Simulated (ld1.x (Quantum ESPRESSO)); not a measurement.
# An all-electron radial function and its pseudo partner (plutonium)

Columns: radius, all-electron u(r) and pseudo u(r) of the 5f shell (level -28.34 eV) of plutonium in the configuration [Xe] 4f14 5d10 5f5 6s2 6p6 6d0 7s0 7p0; PBE, scalar-relativistic, TM scheme, ld1.x (Quantum ESPRESSO) 7.5.

| r (bohr) | all-electron | pseudo |
| --- | --- | --- |
| 0.163 | 0.3928 | -0.0193 |
| 0.325 | 0.3078 | -0.1877 |
| 0.488 | -0.2397 | -0.4645 |
| 0.650 | -0.6698 | -0.7047 |
| 0.813 | -0.8842 | -0.8843 |
| 0.975 | -0.9396 | -0.9396 |
| 1.138 | -0.9080 | -0.9080 |
| 1.300 | -0.8359 | -0.8359 |
| 1.463 | -0.7482 | -0.7482 |
| 1.625 | -0.6588 | -0.6588 |
| 1.788 | -0.5731 | -0.5731 |
| 1.950 | -0.4951 | -0.4951 |
| 2.113 | -0.4248 | -0.4248 |
| 2.275 | -0.3633 | -0.3633 |
| 2.438 | -0.3094 | -0.3094 |
| 2.600 | -0.2631 | -0.2631 |
| 2.763 | -0.2232 | -0.2232 |
| 2.925 | -0.1892 | -0.1892 |
| 3.088 | -0.1600 | -0.1600 |
| 3.250 | -0.1352 | -0.1352 |
| 3.413 | -0.1139 | -0.1139 |
| 3.575 | -0.0959 | -0.0959 |
| 3.738 | -0.0805 | -0.0805 |
| 3.900 | -0.0676 | -0.0676 |
| 4.063 | -0.0565 | -0.0565 |
| 4.225 | -0.0472 | -0.0472 |

(1) How many radial nodes do the two functions have?

(2) At about which radius was the pseudo-wave matched?

(3) Is the pseudo-wave norm-conserving?

Results:

(1) The all-electron 5f function has n − l − 1 = 1; the pseudo-wave has 0, since the states of the same l below it are removed with the core.

(2) 0.86 bohr, where the columns begin to agree (steps of 0.16 bohr).

(3) Yes: the TM scheme keeps the norm inside the radius equal to the all-electron one, which fixes the energy derivative of the logarithmic derivative at the level.

The run behind this needed 2.3 s on one thread (processor not recorded).
